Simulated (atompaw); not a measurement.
# Br (Z = 35): PAW (atompaw) pseudisation with PBE, scalar-relativistic reference atom.

* Element: bromine
* Generator: atompaw 4.2.0.5
* Type: PAW
* Functional: PBE
* Relativity: scalar-relativistic
* Frozen core: [Ar]
* Valence charge: 17
* Reference configuration: 3d10 4s2 4p5
* Partial waves: 4s (bound): rc 1.30 bohr; 4s channel at -1.05 Ry: rc 1.60 bohr; 4p (bound): rc 1.60 bohr; 4p channel at 0.9 Ry: rc 1.60 bohr; 3d (bound): rc 1.10 bohr; 3d channel at -3.75 Ry: rc 1.10 bohr
* Local potential: troulliermartins scheme with l = 3 at 0 Ry, radius 1.50 bohr
* Core correction: smooth core density matched at 0.90 bohr
* Augmentation charge: sinc compensation charge, radius 1.40 bohr; PAW radius 1.60 bohr; waves and projectors: custom rrkj gramschmidtortho

All-electron outer shells of the reference configuration (PBE, scalar-relativistic, ld1.x):

| shell | level (eV) | outermost node (bohr) | outermost maximum (bohr) |
| --- | --- | --- | --- |
| 3s | -238.08 | 0.23 | 0.48 |
| 3p | -173.49 | 0.21 | 0.48 |
| 3d | -66.72 | – | 0.43 |
| 4s | -20.13 | 0.67 | 1.41 |
| 4p | -7.86 | 0.70 | 1.66 |

**Question.** Does this generation succeed?

**Answer.** No. atompaw 4.2.0.5 stopped with "atompaw: The overlap operator has at least one negative eigenvalue!": the overlap operator built from these waves and projectors is not positive definite.

Run time: the atompaw run behind this lasted 3.5 s of wall time on one thread (processor not recorded).
